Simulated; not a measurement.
Reactions of `N[SiH](N)F`.

Isolated molecules relaxed with PBE0-D4/def2-TZVP; ΔE leaves out vibrations. CBS: MP2 limit from def2 TZ/QZ plus the TZ coupled-cluster correction, frozen cores. This one scheme is used for every species, atoms too. DFT in def2-TZVPP. No spin–orbit coupling; open shells (•) take unrestricted orbitals. Spin–orbit coupling would lower the free atoms: a little for F. Elements past krypton have def2 core potentials. For Ga, Ge, In, Nb, Se outer-core shells are correlated without core-valence functions, so the limit isn't a true one: a few kJ/mol of doubt a bond, and 10 to 20 or more in all where bonds break to atoms. Scalar relativity is left out up to krypton. Each species was taken in one conformer, which may not be the lowest.

```tsv
reaction	HF/CBS(def2) (kJ/mol)	PBE-D4 (kJ/mol)	CCSD(T)/CBS(def2) (kJ/mol)
`N[SiH](N)F` + `[OH][GeH2][O][SiH3]` → `N[SiH](N)O[SiH3]` + `[OH][GeH2][F]`	12	9	14
`N[SiH](N)F` + H₂S → `N[SiH](N)S` + H–F	122	81	92
`N[SiH](N)F` + `[NH]=[Nb]([NH2])([F])[Cl]` → `N[SiH](N)Cl` + `[NH]=[Nb]([NH2])([F])[F]`	56	35	52
`N[SiH](N)F` + NH₃ → `N[SiH](N)N` + H–F	114	94	96
`N[SiH](N)F` + `CC(=N)CF` → `N[Si](N)(F)CF` + `CC=N`	8	3	5
`N[SiH](N)F` + `[CH3][GaH][O]CF` → `N[SiH](F)OCF` + `[CH3][GaH][NH2]`	-15	-7	-16
`N[SiH](N)F` + `CO[SiH](C)N` → `CO[Si@@H](N)[Si@H](N)F` + CH₃NH₂	192	153	180
`N[SiH](N)F` + `[F][In]([F])[SeH]` → `N[SiH](F)[SeH]` + `[NH2][In]([F])[F]`	134	107	112
`N[SiH](N)F` + `CNC[SeH]` → `CN[SiH](N)F` + `NC[SeH]`	15	13	15
`N[SiH](N)F` → F• + `N[SiH]N`•	534	674	697
```

Largest T1 diagnostic: 0.020, for `[NH]=[Nb]([NH2])([F])[F]`.

Wall times of runs on species here (2 to 16 atoms): PBE-D4/def2-TZVPP single point (28 runs), 0.2 to 11 s each on 2 to 4 threads, plus one NVIDIA H100 GPU for 3 of the runs; PBE0-D4/def2-TZVP vibrational analysis (22 runs), 1.2 s to 5.9 min each on 2 to 4 threads, plus one NVIDIA H100 GPU for one of the runs. They ran on various AMD EPYC, Arm Neoverse and Intel Xeon processors (where recorded). Some hosts and some GPUs were shared, and the program was a development build.
